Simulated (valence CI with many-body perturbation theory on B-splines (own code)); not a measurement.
# Cf93+: E2 decay

Method: valence CI with perturbative core correlation (CI+MBPT): three valence electrons over a frozen Dirac-Fock core [He], radial functions for each j: 11 s, 11 p, 10 d, 8 f, 5 g, 2 h, with the one-electron correlation potential Σ1, the two-electron term Σ2, the three-electron term Σ3, Breit, model QED; selected CI, second order for the rest, scaled by the run's own slope (own B-spline code, finite nucleus).

No measured spectrum was set against this ion. As an estimate, large intervals hold to a few tenths of a per cent, small ones and those within an open d or f shell to about a per cent.

Lines 51 to 97 of 97 in falling wavelength, among levels below 33379 eV, chosen from the decays that carry over 1 % of a level's rate. Wavelengths and rates use the calculated energies. Electric multipoles are in the length gauge with retardation, E1 and E2 with the static RPA response of the core. S is in atomic units (e²a₀⁴ for E2 and M2, e²a₀⁶ for E3), for M1 in squared Bohr magnetons. Weak lines are less certain than strong ones. Lines between different terms over intervals too small for the method are left out, as are lines whose strength nearly cancels. The highest levels of a list are the least certain.

Levels are named by their leading jj configuration (3d3/2^4 stands for four electrons in 3d with j = 3/2), which in mixed levels can hold well under half, so a name can repeat and another be missing. Letters in brackets count levels of one name in rising energy.

| λ vac (Å) | Upper | Lower | Type | A (s⁻¹) | S (a.u.) |
| --- | --- | --- | --- | --- | --- |
| 0.5258 | (2p1/2 2p3/2 3d3/2) J=5/2 [a] | (2s 2p1/2 2p3/2) J=3/2 [a] | E2 | 3.24e+13 | 6.96e-06 |
| 0.5257 | (2p1/2 2p3/2 3d3/2) J=3/2 [a] | (2s 2p1/2 2p3/2) J=3/2 [a] | E2 | 5.61e+13 | 8.04e-06 |
| 0.5254 | (2p1/2 2p3/2 3d3/2) J=7/2 | (2s 2p1/2 2p3/2) J=3/2 [a] | E2 | 6.63e+12 | 1.90e-06 |
| 0.5254 | (2p1/2 2p3/2 3d3/2) J=1/2 [a] | (2s 2p1/2 2p3/2) J=3/2 [a] | E2 | 6.78e+13 | 4.84e-06 |
| 0.5214 | (2s 2p1/2 4f7/2) J=7/2 [b] | (2s 2p1/2 2p3/2) J=3/2 [b] | E2 | 1.89e+13 | 5.19e-06 |
| 0.5214 | (2s 2p1/2 4f7/2) J=5/2 | (2s 2p1/2 2p3/2) J=1/2 | E2 | 1.43e+13 | 2.95e-06 |
| 0.5214 | (2p1/2^2 4f7/2) J=7/2 | (2p1/2^2 2p3/2) J=3/2 | E2 | 3.80e+13 | 1.05e-05 |
| 0.5196 | (2p1/2^2 3p3/2) J=3/2 | (2s^2 2p1/2) J=1/2 | E2 | 5.11e+13 | 6.90e-06 |
| 0.5195 | (2s 2p3/2 3d5/2) J=5/2 [a] | (2s^2 2p3/2) J=3/2 | E2 | 3.97e+13 | 8.05e-06 |
| 0.5192 | (2p1/2 2p3/2 3d5/2) J=1/2 | (2s 2p1/2 2p3/2) J=3/2 [b] | E2 | 6.55e+13 | 4.41e-06 |
| 0.5192 | (2s 2p1/2 3d5/2) J=5/2 [b] | (2s^2 2p1/2) J=1/2 | E2 | 7.85e+13 | 1.59e-05 |
| 0.5191 | (2p1/2^2 3d5/2) J=5/2 | (2s 2p1/2^2) J=1/2 | E2 | 7.53e+13 | 1.52e-05 |
| 0.5190 | (2s 2p1/2 4f7/2) J=9/2 | (2s 2p1/2 2p3/2) J=5/2 | E2 | 8.53e+13 | 2.87e-05 |
| 0.5189 | (2s 2p3/2 3d5/2) J=3/2 [a] | (2s^2 2p3/2) J=3/2 | E2 | 8.43e+13 | 1.13e-05 |
| 0.5189 | (2s 2p1/2 4f7/2) J=7/2 [b] | (2s 2p1/2 2p3/2) J=5/2 | E2 | 2.00e+13 | 5.38e-06 |
| 0.5188 | (2s 2p1/2 4f7/2) J=7/2 [a] | (2s 2p1/2 2p3/2) J=3/2 [a] | E2 | 5.45e+13 | 1.46e-05 |
| 0.5187 | (2s 2p1/2 3d5/2) J=3/2 | (2s^2 2p1/2) J=1/2 | E2 | 4.61e+13 | 6.18e-06 |
| 0.5186 | (2s 2p3/2 3d5/2) J=1/2 | (2s^2 2p3/2) J=3/2 | E2 | 5.46e+13 | 3.66e-06 |
| 0.5182 | (2s^2 4f7/2) J=7/2 | (2s^2 2p3/2) J=3/2 | E2 | 7.93e+13 | 2.12e-05 |
| 0.5181 | (2p1/2 2p3/2 3p3/2) J=1/2 [b] | (2s^2 2p3/2) J=3/2 | E2 | 3.97e+13 | 2.65e-06 |
| 0.5180 | (2s 2p1/2 4f7/2) J=7/2 [b] | (2s 2p1/2 2p3/2) J=3/2 [a] | E2 | 2.14e+13 | 5.69e-06 |
| 0.5178 | (2p1/2 2p3/2 3d5/2) J=9/2 | (2s 2p1/2 2p3/2) J=5/2 | E2 | 3.17e+13 | 1.05e-05 |
| 0.5172 | (2p1/2 2p3/2 3d5/2) J=7/2 [a] | (2s 2p1/2 2p3/2) J=3/2 [a] | E2 | 3.17e+13 | 8.37e-06 |
| 0.5166 | (2s 2p3/2 3d5/2) J=7/2 [b] | (2s^2 2p3/2) J=3/2 | E2 | 2.33e+13 | 6.13e-06 |
| 0.4686 | (2p1/2^2 5f5/2) J=5/2 | (2p1/2^2 2p3/2) J=3/2 | E2 | 6.12e+12 | 7.41e-07 |
| 0.4679 | (2p1/2^2 5f7/2) J=7/2 | (2p1/2^2 2p3/2) J=3/2 | E2 | 2.59e+13 | 4.15e-06 |
| 0.4679 | (2s 2p1/2 5f7/2) J=5/2 | (2s 2p1/2 2p3/2) J=1/2 | E2 | 1.76e+13 | 2.11e-06 |
| 0.4679 | (2s 2p1/2 5f7/2) J=7/2 [b] | (2s 2p1/2 2p3/2) J=3/2 [b] | E2 | 1.49e+13 | 2.38e-06 |
| 0.4658 | (2s 2p1/2 5f7/2) J=9/2 | (2s 2p1/2 2p3/2) J=5/2 | E2 | 2.57e+13 | 5.03e-06 |
| 0.4658 | (2s 2p1/2 5f7/2) J=7/2 [a] | (2s 2p1/2 2p3/2) J=3/2 [a] | E2 | 1.87e+13 | 2.93e-06 |
| 0.4653 | (2s^2 5f7/2) J=7/2 | (2s^2 2p3/2) J=3/2 | E2 | 2.58e+13 | 4.02e-06 |
| 0.4257 | (2s 2p1/2 4p3/2) J=5/2 | (2s 2p1/2^2) J=1/2 | E2 | 3.98e+12 | 2.98e-07 |
| 0.4239 | (2s^2 4p3/2) J=3/2 | (2s^2 2p1/2) J=1/2 | E2 | 5.01e+12 | 2.45e-07 |
| 0.4232 | (2s 2p1/2 4f5/2) J=5/2 [a] | (2s 2p1/2^2) J=1/2 | E2 | 1.42e+13 | 1.03e-06 |
| 0.4226 | (2s 2p1/2 4f5/2) J=5/2 [b] | (2s 2p1/2^2) J=1/2 | E2 | 2.15e+13 | 1.55e-06 |
| 0.4226 | (2s 2p1/2 4f5/2) J=3/2 | (2s 2p1/2^2) J=1/2 | E2 | 3.63e+13 | 1.75e-06 |
| 0.4208 | (2s^2 4f5/2) J=5/2 | (2s^2 2p1/2) J=1/2 | E2 | 2.79e+13 | 1.97e-06 |
| 0.4188 | (2s 2p1/2 4d3/2) J=5/2 | (2s^2 2p1/2) J=1/2 | E2 | 1.19e+13 | 8.21e-07 |
| 0.4186 | (2p1/2^2 4d3/2) J=3/2 | (2s 2p1/2^2) J=1/2 | E2 | 1.61e+13 | 7.38e-07 |
| 0.4163 | (2s 2p1/2 4d5/2) J=3/2 | (2s^2 2p1/2) J=1/2 | E2 | 2.37e+13 | 1.06e-06 |
| 0.3877 | (2s 2p1/2 5p3/2) J=5/2 | (2s 2p1/2^2) J=1/2 | E2 | 2.03e+12 | 9.54e-08 |
| 0.3869 | (2s 2p1/2 5f5/2) J=5/2 [a] | (2s 2p1/2^2) J=1/2 | E2 | 1.08e+13 | 5.02e-07 |
| 0.3864 | (2s 2p1/2 5f5/2) J=5/2 [b] | (2s 2p1/2^2) J=1/2 | E2 | 1.52e+13 | 7.01e-07 |
| 0.3864 | (2s 2p1/2 5f5/2) J=3/2 | (2s 2p1/2^2) J=1/2 | E2 | 2.63e+13 | 8.08e-07 |
| 0.3862 | (2s^2 5p3/2) J=3/2 | (2s^2 2p1/2) J=1/2 | E2 | 2.55e+12 | 7.82e-08 |
| 0.3849 | (2s^2 5f5/2) J=5/2 | (2s^2 2p1/2) J=1/2 | E2 | 2.13e+13 | 9.63e-07 |
| 0.3820 | (2p1/2^2 5d3/2) J=3/2 | (2s 2p1/2^2) J=1/2 | E2 | 5.44e+12 | 1.58e-07 |

Time and hardware: the run behind this took 52 s on one thread of Intel Xeon 6975P-C (Granite Rapids). The host was shared, so the time is rough.
